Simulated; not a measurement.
Question: Am I, configuration [Rn] 5f7 7s2 (the NIST ground configuration). Calculated with a radial shooting solver on a logarithmic mesh with Libxc functionals: Dirac Kohn-Sham, exchange-only B88, spin-unpolarised, spherical densities, point nucleus; open shells fill j = l - 1/2 first. Some entries of the table are withheld. Estimate them.

orbital  occ.  eigenvalue (eV)  <r^2> (bohr^2)
1s1/2       2        -125345.1       0.0002382
2s1/2       2        -23694.32        0.003491
2p1/2       2        -22862.79             (1)
2p3/2       4        -18362.66             (2)
3s1/2       2        -6039.687         0.02262
3p1/2       2        -5663.291             (3)
3p3/2       4        -4617.514             (4)
3d3/2       4        -4032.260             (5)
3d5/2       6        -3824.207             (6)
4s1/2       2        -1565.067          0.1042
4p1/2       2        -1394.198          0.1036
4p3/2       4        -1117.113          0.1304
4d3/2       4        -848.3812          0.1287
4d5/2       6        -798.0318          0.1370
4f5/2       6        -444.2674          0.1282
4f7/2       8        -430.7863          0.1322
5s1/2       2        -349.8692          0.4389
5p1/2       2        -282.0134          0.4738
5p3/2       4        -213.8521          0.5973
5d3/2       4        -115.1287          0.7448
5d5/2       6        -105.0065          0.7976
6s1/2       2         -49.3627           2.163
6p1/2       2         -29.8223           2.753
6p3/2       4         -19.3084           3.810
7s1/2       2          -3.2828           19.93
5f5/2       6          -1.7942             (7)
5f7/2       1          -0.6681             (8)

Answer: 
(1) 2p1/2 <r^2> (bohr^2): 0.002390
(2) 2p3/2 <r^2> (bohr^2): 0.003552
(3) 3p1/2 <r^2> (bohr^2): 0.02027
(4) 3p3/2 <r^2> (bohr^2): 0.02635
(5) 3d3/2 <r^2> (bohr^2): 0.01969
(6) 3d5/2 <r^2> (bohr^2): 0.02130
(7) 5f5/2 <r^2> (bohr^2): 2.436
(8) 5f7/2 <r^2> (bohr^2): 2.866

Timing: the run behind this needed 0.24 s of wall time on one thread (processor not recorded).
